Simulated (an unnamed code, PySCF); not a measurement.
CH₆InNO₂ (SMILES C[NH][In]([OH])[OH]), singlet, at a GFN2-xTB geometry (such geometries of metal compounds can be far from the true shape) (all electrons, no relativity), with bond 4-2 at 1.4 times its length. Base run: PySCF with CASSCF(4,4)/STO-3G.

Here is a job for PySCF.
```python
from pyscf import gto, scf, mcscf
import numpy

mol = gto.M(
    atom='''
In   -0.07258707   -0.01838222    0.28863830
N     0.86121064   -0.80563710   -1.42276768
C     0.56327447   -0.07010380   -2.63957261
H     0.39101585   -2.14425239   -1.57104193
H    -0.49211814   -0.09252422   -2.93235465
H     1.15565328   -0.50199112   -3.45085172
H     0.86156997    0.96894225   -2.50441538
O    -1.27643472    1.51769604    0.21751846
H    -1.50881169    1.75943912    1.11455328
O     0.34758332   -0.54413211    2.12641473
H     1.03780537   -1.19977540    2.20381388
''',
    basis='sto-3g',
    verbose=4,
)

mf = scf.RHF(mol)
mf.kernel()
mc = mcscf.CASSCF(mf, 4, 4)
mc.fix_spin_(ss=0.0)
mc.kernel()
occ = numpy.linalg.eigvalsh(mc.fcisolver.make_rdm1(mc.ci, mc.ncas, mc.nelecas))[::-1]
ss = mc.fcisolver.spin_square(mc.ci, mc.ncas, mc.nelecas)[0]
print('natural occupations', occ.round(4), ' <S^2>', round(ss, 4))
```

Programs used: unnamed code, PySCF; a row that names a program was run with it.

The base run was repeated with changes; each row names its change, and settings that it needs were set with it.

```
change                                                ΔE vs base (mEh)            natural occupations  <S^2> of the state        outcome
----------------------------------------------------  ----------------  -----------------------------  ------------------  -------------
base                                                             0.000            1.96 1.90 0.10 0.04                0.00      converged
solver = newton                                                      -                              -                   -  not converged
active space = 6 electrons, 6 orbitals                             ___                            ___                0.00      converged
active space = 8 electrons, 7 orbitals                             ___                            ___                0.00      converged
code = unnamed; correction = SC-NEVPT2, all electrons            -175.2                              -                   -      converged
fix_spin_ = off                                                  0.000            1.96 1.90 0.10 0.04                0.00      converged
active space = 4 electrons, 6 orbitals                          -1.968  1.96 1.90 0.10 0.04 0.00 0.00                0.00      converged
conv_tol = 1e-5                                                  0.191            1.96 1.90 0.10 0.04                0.00      converged
correction = SC-NEVPT2                                          -175.2            1.96 1.90 0.10 0.04                0.00      converged
active space = 6 electrons, 4 orbitals                             ___                            ___                0.00      converged
code = unnamed                                                    0.014                              -                   -      converged
```

Q: Complete the blanks.

A: 
- active space = 6 electrons, 6 orbitals, ΔE vs base (mEh): -14.294
- active space = 6 electrons, 6 orbitals, natural occupations: 1.97 1.96 1.90 0.10 0.04 0.02
- active space = 8 electrons, 7 orbitals, ΔE vs base (mEh): -15.781
- active space = 8 electrons, 7 orbitals, natural occupations: 2.00 1.97 1.96 1.90 0.10 0.04 0.02
- active space = 6 electrons, 4 orbitals, ΔE vs base (mEh): 51.504
- active space = 6 electrons, 4 orbitals, natural occupations: 2.00 2.00 1.97 0.03

Active orbitals are taken around the Fermi level unless the row says otherwise; CASSCF can end in different local minima, and two programs can end on different orbitals. State-averaged rows give the lowest state.
